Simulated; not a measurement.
Po13+, configuration [Xe] 4f14 5d3. Calculated with a radial shooting solver on a logarithmic mesh with Libxc functionals: scalar-relativistic Kohn-Sham, BLYP, spin-polarised, spherical densities, finite nucleus; open shells are filled with parallel spins first (spin-orbit coupling, left out, can overturn this in heavy ions); Fermi nuclear charge, rms radius 5.5628 fm.

Unscreened Slater integrals over Kohn-Sham orbitals (cm^-1). They are taken over the spin-up orbitals. Empty in this configuration: 6s.

\begin{tabular}{lr}
integral & value \\ \hline
F0(5d,5d) & 197540 \\
F2(5d,5d) & 106260 \\
F4(5d,5d) & 72963 \\
F0(5d,5p) & 210280 \\
F2(5d,5p) & 111340 \\
G1(5d,5p) & 138480 \\
G3(5d,5p) & 87926 \\
F0(5d,5s) & 218200 \\
G2(5d,5s) & 98583 \\
F0(5d,4f) & 247540 \\
F2(5d,4f) & 69611 \\
F4(5d,4f) & 34496 \\
G1(5d,4f) & 21445 \\
G3(5d,4f) & 21992 \\
G5(5d,4f) & 18187 \\
F0(5d,6s) & 152740 \\
G2(5d,6s) & 28012 \\
F0(5p,5p) & 226910 \\
F2(5p,5p) & 123470 \\
F0(5p,5s) & 237780 \\
G1(5p,5s) & 160180 \\
F0(5p,4f) & 277460 \\
F2(5p,4f) & 88956 \\
G2(5p,4f) & 30277 \\
G4(5p,4f) & 27017 \\
F0(5p,6s) & 157580 \\
G1(5p,6s) & 16253 \\
F0(5s,5s) & 251160 \\
F0(5s,4f) & 301430 \\
G3(5s,4f) & 37927 \\
F0(5s,6s) & 160720 \\
G0(5s,6s) & 10424 \\
F0(4f,4f) & 470730 \\
F2(4f,4f) & 238940 \\
F4(4f,4f) & 153350 \\
F6(4f,4f) & 111360 \\
F0(4f,6s) & 174500 \\
G3(4f,6s) & 8234.7 \\
F0(6s,6s) & 133390 \\
\end{tabular}

Derived for the open shells (J is the average intra-shell exchange parameter used in DFT+U). 5d: Racah B = F2/49 - 5 F4/441 = 1341 cm^-1, C = 35 F4/441 = 5791 cm^-1, C/B = 4.32, F4/F2 = 0.687, J = (F2 + F4)/14 = 12800 cm^-1.

Time and hardware: the calculation behind this took 0.29 s (wall time) on one thread (processor not recorded).
